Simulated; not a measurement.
Results of a calculation; reference values are marked as such.
Kinetic energies: the exact non-interacting value of the Kohn-Sham orbitals and orbital-free approximations, as 100 (|E| - |E exact|)/|E exact|, negative where the magnitude is too small. Species: Md68+ [Ar] 3d10 4s2 4p3; Am [Rn] 5f7 7s2. Level of theory: non-relativistic Kohn-Sham, LDA (Slater exchange, Perdew-Wang correlation), spin-polarised, spherical densities, point nucleus (a radial shooting solver on a logarithmic mesh with Libxc functionals). Every spin shell is full or empty, so the densities are truly spherical. Functionals are evaluated on that one density, not self-consistently.

\begin{tabular}{lrr}
functional & Md68+ & Am \\ \hline
exact (hartree) & 27889.5 & 27682.5 \\
Thomas-Fermi & -4.90 & -4.35 \\
von Weizsacker & -61.81 & -66.61 \\
TF + vW & +33.29 & +29.04 \\
TF + vW/9 & -0.65 & -0.64 \\
TF + vW/5 & +2.74 & +2.32 \\
LC94 & +0.06 & +0.04 \\
APBEK & +0.09 & +0.06 \\
revAPBEK & +0.25 & +0.18 \\
Perdew 92 & -0.65 & -0.64 \\
Thakkar & -0.68 & -0.82 \\
Pearson & -0.89 & -0.78 \\
LKT & +17.48 & +14.92 \\
PG1 & +13.72 & +11.61 \\
DePristo-Kress & -0.14 & -0.19 \\
Ernzerhof & -0.39 & -0.45 \\
\end{tabular}

Time and hardware: of two timed runs behind this, the shorter took 0.23 s of wall time and the longer 0.5 s, on one thread (processor not recorded).
